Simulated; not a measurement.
The numbers below are computed, except where a source is named.
Correlation energies from several functionals, in hartree. Species: He+ 1s1; Fr [Rn] 7s1; Re [Xe] 4f14 5d5 6s2. Level of theory: non-relativistic Kohn-Sham, exchange-only LDA, spin-polarised, spherical densities, point nucleus (a radial shooting solver on a logarithmic mesh with Libxc functionals). Every spin shell is full or empty, so the densities are truly spherical. Functionals are evaluated on that one density, not self-consistently.

| functional | He+ | Fr | Re |
|---|---|---|---|
| PW92 | -0.029152 | -9.0752 | -7.6626 |
| VWN5 | -0.029094 | -9.1111 | -7.6949 |
| Wigner | 0 | -4.6653 | -3.9430 |
| PBEsol | -0.0083423 | -6.0008 | -5.0159 |
| TPSS | 0 | -5.3607 | -4.4668 |
| revTPSS | 0 | -5.4064 | -4.5078 |
| B95 | 0 | -6.6718 | -5.5374 |
| Tao-Mo | 0 | -5.2454 | -4.3651 |

Timing: 3 timed runs behind this took 0.09 to 0.43 s of wall time each, on one thread of Arm Neoverse N1. The hosts were shared with other jobs, which can slow a run.
